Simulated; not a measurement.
The numbers below are computed, except where a source is named.
Species: Og. Configuration: [Rn] 5f14 6d10 7s1.75 7p6 7d0.25 (fractional occupations, a model configuration). Level of theory: scalar-relativistic Kohn-Sham, PBEsol, spin-unpolarised, spherical densities, finite nucleus; Fermi nuclear charge, rms radius 6.14 fm (estimated from 0.836 A^(1/3) + 0.57 fm) (a radial shooting solver on a logarithmic mesh with Libxc functionals).

Normalised radial functions P(r) = r R(r), r in bohr:

r	6d
0.001949	0.0003
0.00344	0.0011
0.006071	0.0046
0.0108	0.0185
0.01906	0.0645
0.03363	0.1766
0.05936	0.2900
0.1056	0.0406
0.1863	-0.3870
0.3288	0.2967
0.5803	0.2108
1.032	-1.0024
1.822	-0.5845
3.215	-0.0705
5.673	-0.0012
10.09	0.0000
17.81	0.0000
31.43	0.0000
55.47	0.0000

6d: eigenvalue -38.291 eV, 3 radial nodes at r = 0.110, 0.277, 0.634 bohr, <r> = 1.30 bohr, 90 % of the charge inside 1.88 bohr.

Cost: the calculation behind this needed 0.46 s of wall time on one thread of Intel Xeon Platinum 8488C. The host was shared, so the time is rough.
